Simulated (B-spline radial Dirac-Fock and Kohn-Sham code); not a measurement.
**Es⁴²⁺: scattering cross sections and density moments**

System: the Es⁴²⁺ ion, [Kr] 4d10 4f11.

Input of the calculation (task.json; shells as n, l, electrons):

```json
{"items": [{
  "Z": 99,
  "q": 42,
  "cfg": [[1, 0, 2], [2, 0, 2], [2, 1, 6], [3, 0, 2], [3, 1, 6], [3, 2, 10], [4, 0, 2], [4, 1, 6], [4, 2, 10], [4, 3, 11]],
  "A": 252,
  "rrms": 5.8505,
  "do": ["scatter"],
  "s": [0.0, 0.05, 0.1, 0.15, 0.2, 0.25, 0.3, 0.35, 0.4, 0.45, 0.5, 0.6, 0.7, 0.8, 0.9, 1.0, 1.1, 1.2, 1.4, 1.6, 1.8, 2.0, 2.5, 3.0, 3.5, 4.0, 5.0, 6.0],
  "pz": [0, 0.1, 0.2, 0.3, 0.4, 0.5, 0.6, 0.8, 1.0, 1.2, 1.4, 1.6, 1.8, 2.0, 2.5, 3.0, 4.0, 5.0, 7.0, 10.0, 15.0, 20.0, 30.0, 40.0, 60.0, 100.0],
  "hv_scatter": [1000, 2000, 5000, 10000, 20000, 100000, 500000, 1000000]
}]}
```

Command: `python xray_run.py task.json out`

Calculated with a radial B-spline solver, using relativistic Hartree-Fock (Dirac-Fock) wave functions, averaged over the configuration.

| Quantity | Value |
| --- | --- |
| Sum of ⟨r⟩ | 11.31 bohr |
| Sum of ⟨r²⟩ | 3.268 bohr² |
| Sum of ⟨1/r⟩ | 841.77 per bohr |
| Langevin diamagnetic susceptibility | -2.59 × 10⁻⁶ cm³/mol |
| Lamb shielding (α²/3)Σ⟨1/r⟩ | 14940 ppm |

Coherent scattering is the Thomson cross section weighted by f₀², without anomalous dispersion; incoherent scattering is Klein-Nishina weighted by S. The Lamb formula is the non-relativistic shielding expression. Electron correlation is left out. A dash stands where the photon energy is too low for the impulse approximation behind that column.

```
hν (keV)  coherent (b)  incoherent (b)  incoherent per electron (b)
       1          2155               –                            –
       2          2138               –                            –
       5          2021               –                            –
      10          1684               –                            –
      20          1001           7.692                        0.135
     100         108.7           20.02                        0.351
     500         6.408           15.62                        0.274
    1000         1.719           11.77                        0.206
```

Incoherent scattering overtakes coherent scattering between 100 and 500 keV.
